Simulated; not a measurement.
Task: Species: Lr IV. Configuration: [Rn] 5f13.5 6d0.5 (fractional occupations, a model configuration). All-electron calculation, Dirac Kohn-Sham, OLYP, spin-unpolarised, spherical densities, finite nucleus; open shells fill j = l - 1/2 first; Fermi nuclear charge, rms radius 5.95 fm (estimated from 0.836 A^(1/3) + 0.57 fm). Program: a radial shooting solver on a logarithmic mesh with Libxc functionals.

Spin-orbit splittings of the eigenvalues, e(l+1/2) - e(l-1/2), with zeta = 2 splitting/(2l+1) and mean radii in bohr:

| shell | occ. | splitting (eV) | zeta (eV) | <r> j=l-1/2 | <r> j=l+1/2 |
|---|---|---|---|---|---|
| 2p | 6 | 6828 | 4552 | 0.03733 | 0.04918 |
| 3p | 6 | 1619 | 1080 | 0.1149 | 0.1360 |
| 3d | 10 | 303.9 | 121.5 | 0.1165 | 0.1225 |
| 4p | 6 | 445.8 | 297.2 | 0.2619 | 0.3017 |
| 4d | 10 | 77.76 | 31.11 | 0.2945 | 0.3057 |
| 4f | 14 | 22.01 | 6.288 | 0.2870 | 0.2923 |
| 5p | 6 | 118.7 | 79.15 | 0.5494 | 0.6323 |
| 5d | 10 | 17.42 | 6.966 | 0.6855 | 0.7133 |
| 5f | 13.5 | ? | ? | 0.9536 | 0.9831 |
| 6p | 6 | 19.36 | 12.91 | 1.283 | 1.538 |
| 6d | 0.5 | 1.298 | 0.5193 | 2.188 | 2.309 |
| 7p | 0 | 2.626 | 1.750 | 3.307 | 3.727 |

Estimate the 5f splitting.

Result: 2.746 eV (zeta = 0.7845 eV).

Timing: the calculation behind this took 0.25 s (wall time) on one thread (processor not recorded).
